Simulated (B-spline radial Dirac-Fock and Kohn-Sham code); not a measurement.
# X-ray scattering factor of I⁶⁺

System: iodine as I⁶⁺, [Kr] 4d10 5s1, inside a Watson sphere of charge -6 and radius 3 Å (a model of the Madelung potential; inside it an electron's potential energy is raised by 28.8 eV).

The run's input, task.json:

```json
{"items": [{
  "Z": 53,
  "q": 6,
  "cfg": [[1, 0, 2], [2, 0, 2], [2, 1, 6], [3, 0, 2], [3, 1, 6], [3, 2, 10], [4, 0, 2], [4, 1, 6], [4, 2, 10], [5, 0, 1]],
  "A": 127,
  "rrms": 4.75,
  "watson": [-6, 3.0],
  "do": ["scatter"],
  "s": [0.0, 0.09, 0.1, 0.13, 0.15, 0.18, 0.21, 0.25, 0.3, 0.36, 0.43, 0.51, 0.61, 0.72, 0.86, 1.03, 1.22, 1.46, 1.74, 2.07, 2.47, 2.94, 3.5],
  "pz": [0, 0.1, 0.14, 0.2, 0.28, 0.4, 0.57, 0.81, 1.2, 1.6, 2.3, 3.3, 4.6, 6.6, 9.3, 13.0, 19.0, 27.0, 38.0, 54.0, 76.0],
  "hv_scatter": [1000, 2000, 5000, 8047.8, 20000, 100000, 200000, 500000]
}]}
```

Launch: `python xray_run.py task.json out`

Model: Dirac-Fock orbitals of the configuration average with a finite nucleus. Program: a radial finite-basis atomic code. f₀ is the Fourier transform of the spherical electron density, S the Waller-Hartree incoherent function, and s = sin θ/λ. The electron scattering factor follows from the Mott-Bethe formula f_e = 0.023934 Å⁻¹·(Z − f₀)/s².

```
s (Å⁻¹)      f₀       S  f_e (Å)
      0  47.000   0.000        –
   0.09  45.832   1.213   21.179
    0.1  45.569   1.470   17.786
   0.13  44.643   2.330   11.836
   0.15  43.924   2.956    9.654
   0.18  42.723   3.937    7.592
   0.21  41.405   4.937    6.293
   0.25  39.527   6.264    5.159
    0.3  37.089   7.888    4.231
   0.36  34.183   9.771    3.475
   0.43  30.996  11.863    2.848
   0.51  27.774  14.104    2.321
   0.61  24.469  16.710    1.835
   0.72  21.700  19.367    1.445
   0.86  19.169  22.381    1.095
   1.03  16.950  25.370    0.813
   1.22  14.900  27.935    0.613
   1.46  12.505  30.440    0.455
   1.74  10.031  32.788    0.340
   2.07   7.840  35.036    0.252
   2.47   6.228  37.191    0.183
   2.94   5.225  39.133    0.132
    3.5   4.476  40.869    0.095
```

f₀ starts at the number of electrons, 47, and has fallen to half at s ≈ 0.65 Å⁻¹. The sum of ⟨r²⟩ over the electrons is 20.18 bohr². For an ion f_e diverges as s goes to zero, because of the net charge.

Values without a named source are computed, but for edge energies of neutral atoms, which are taken from tables.
